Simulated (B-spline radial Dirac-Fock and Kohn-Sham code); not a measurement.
Dipole and non-dipole photoemission parameters of Cm³⁺ 4d5/2

System: the Cm³⁺ ion, configuration [Rn] 5f7; threshold 890.4 eV (orbital energy of the model). Model: Dirac-Hartree-Slater photoionisation with a Latter tail; cross sections with all multipoles, angular parameters from the dipole term and its interference with E2. Program: a radial finite-basis atomic code.

For linearly polarised light dσ/dΩ = σ/(4π) [1 + β P₂(cos θ) + (δ + γ cos²θ) sin θ cos φ], with θ from the polarisation vector and φ the angle between the beam and the projection of the electron momentum on the plane normal to the polarisation.

| hν (eV) | σ (kb) | β | γ | δ |
| --- | --- | --- | --- | --- |
| 1120 | 330 | 0.128 | 0.021 | 0.192 |
| 1170 | 320 | 0.252 | 0.099 | 0.176 |
| 1486.9 | 251 | 0.757 | 0.231 | 0.068 |
| 2270 | 132 | 1.185 | -0.012 | 0.009 |
| 2410 | 119 | 1.218 | -0.036 | 0.009 |
| 2984.4 | 78.3 | 1.306 | -0.064 | 0.014 |
| 3530 | 55.0 | 1.347 | -0.025 | 0.022 |
| 3790 | 47.0 | 1.358 | 0.008 | 0.026 |
| 5380 | 20.3 | 1.364 | 0.287 | 0.051 |
| 5414.7 | 19.9 | 1.363 | 0.294 | 0.052 |
| 6000 | 15.3 | 1.354 | 0.406 | 0.061 |
| 6810 | 11.0 | 1.338 | 0.559 | 0.074 |
| 7880 | ? | ? | ? | ? |
| 9251.7 | 4.67 | 1.275 | 0.984 | 0.112 |
| 10300 | 3.41 | 1.246 | 1.144 | 0.129 |
| 12000 | 2.16 | 1.201 | 1.377 | 0.155 |

Q: Give the values at 7880 eV.

A: σ = 7.37 kb, β = 1.312, γ = 0.753, δ = 0.090.

Values without a named source are computed, but for edge energies of neutral atoms, which are taken from tables.
